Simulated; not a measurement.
Someone proposes this structure and relaxes it. Fluoroethane (intended: SMILES CCF), reference geometry (rough xTB geometry).

```xyz
8

C      0.7733     0.1013     0.0460
C     -0.7200    -0.1610     0.0006
F     -1.3531     0.8151    -0.7334
H      1.2592    -0.6736     0.6315
H      1.1873     0.1008    -0.9595
H      0.9688     1.0685     0.5030
H     -1.1672    -0.1375     1.0000
H     -0.9484    -1.1137    -0.4882
```
Charge 0, spin multiplicity 1.

Level of theory: PBE/def2-TZVP, restricted.

After 7 energy evaluations the energy has fallen by 0.70 kcal/mol and the intended bonds are there. The end point (Cs): minimum.

Final geometry:
```xyz
8

C      0.7665     0.1034     0.0446
C     -0.7213    -0.1609    -0.0001
F     -1.3666     0.8375    -0.7528
H      1.2675    -0.6794     0.6341
H      1.1949     0.0999    -0.9672
H      0.9772     1.0750     0.5124
H     -1.1684    -0.1483     1.0073
H     -0.9499    -1.1273    -0.4785
```

Bonds are judged by distance (1.2 times the sum of covalent radii, 1.32 for bridging hydrogen, 1.5 where pieces are held stiffly; atoms across a flat four-ring of two O, N, S or halogen bridges, and doubly bridged s-block atoms, are not joined).
